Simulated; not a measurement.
Consider the formal exchange of groups at the Si–O bond: `NB(N)O[SiH3]` + `OC1CC1` → `OC1([SiH3])CC1` + `NB(N)O`.

Gas-phase electronic energies from the program, PBE0-D4/def2-TZVP geometries. CCSD(T)/CBS adds triple-zeta CCSD(T) − MP2 to the extrapolated MP2 energy (def2 sets, frozen cores). Functionals use def2-TZVPP. B3LYP here is the variant with VWN-RPA as its local correlation; programs differ in this. One conformer a species, not always the lowest.

```json
{"level": "PBE-D4", "ΔE (kJ/mol)": "89.5"}
{"level": "B3LYP-D4", "ΔE (kJ/mol)": "105.5"}
{"level": "ωB97M-V", "ΔE (kJ/mol)": "102.2"}
{"level": "B2PLYP", "ΔE (kJ/mol)": "108.1"}
{"level": "MP2/def2-TZVPP", "ΔE (kJ/mol)": "103.3"}
{"level": "CCSD(T)/def2-TZVPP", "ΔE (kJ/mol)": "103.4"}
{"level": "MP2/def2-QZVPP", "ΔE (kJ/mol)": "103.1"}
{"level": "MP2/CBS(def2)", "ΔE (kJ/mol)": "102.2"}
```

**Question.** What does CCSD(T)/CBS give? (Estimate.)

**Answer.** Computed: +102.3 kJ/mol. The listed levels differ from it by -12.8, 3.2, -0.1, 5.8, 1.0, 1.1, 0.8, -0.1 kJ/mol.

Largest T1 diagnostic among the species: 0.011.

In def2-TZVPP, CCSD(T) changes the Hartree–Fock value by −25.0 kJ/mol (the triples alone add −3.9 kJ/mol) and MP2 changes it by −25.1 kJ/mol. The D4 term adds −3.3 kJ/mol with B3LYP and −1.6 kJ/mol with PBE0; it sums over pairs of atoms, weighted by their polarisabilities, and B3LYP, whose exchange is more repulsive, gets the larger term. From PBE to PBE0 (25 % exact exchange), in def2-TZVPP and without D4, ΔE moves by +6.6 kJ/mol.

CCSD(T)/CBS has its own doubt, a few kJ/mol and more with outer-core shells, so smaller differences from it don't rank the levels.

Wall-clock times of runs on species here (9 to 13 atoms): PBE-D4/def2-TZVPP single point (4 runs), 1.2 to 2.6 s each; B97M-V/def2-TZVPP single point (3 runs), 3.4 to 9 s each; MP2/def2-QZVPP single point (4 runs), 9.5 to 23 s each; PBE0-D4/def2-TZVP vibrational analysis (3 runs), 50 s to 2.5 min each. They ran on 2 to 4 threads of Arm Neoverse V1 or Intel Xeon Platinum 8488C (where recorded). Some hosts were shared with other jobs. The program was a development build.
